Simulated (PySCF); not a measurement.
Calculation: TPSSh-D3(BJ)/def2-TZVP // TPSS-D3(BJ)/def2-SVP in PySCF 2.14.0. Gas-phase values, no solvent. One relaxed conformer stands for a flexible species; it need not be the lowest. 

Reference species: [Ti(NH2)4] (neutral, multiplicity 1).

| Quantity | Result |
|---|---|
| LUMO | -1.25 eV |
| mean distance from the central atom to its bonded neighbours | 1.900 Å |
| HOMO–LUMO gap | 4.76 eV |
| charge on the central atom (Mulliken) | 1.58 e |

Changed species: [Ti(CH3)4] (4 of 4 NH2 replaced by CH3; the reference has 0 of 4 NH2 replaced by CH3).

### Question
Give the shifts of the LUMO, mean distance from the central atom to its bonded neighbours, HOMO–LUMO gap and charge on the central atom (Mulliken).

### Answer
the LUMO falls by 0.78 eV, to -2.03 eV; the mean distance from the central atom to its bonded neighbours rises by 0.179 Å, to 2.079 Å; the HOMO–LUMO gap stays essentially unchanged; the charge on the central atom (Mulliken) decreases by 0.39 e, to 1.19 e.
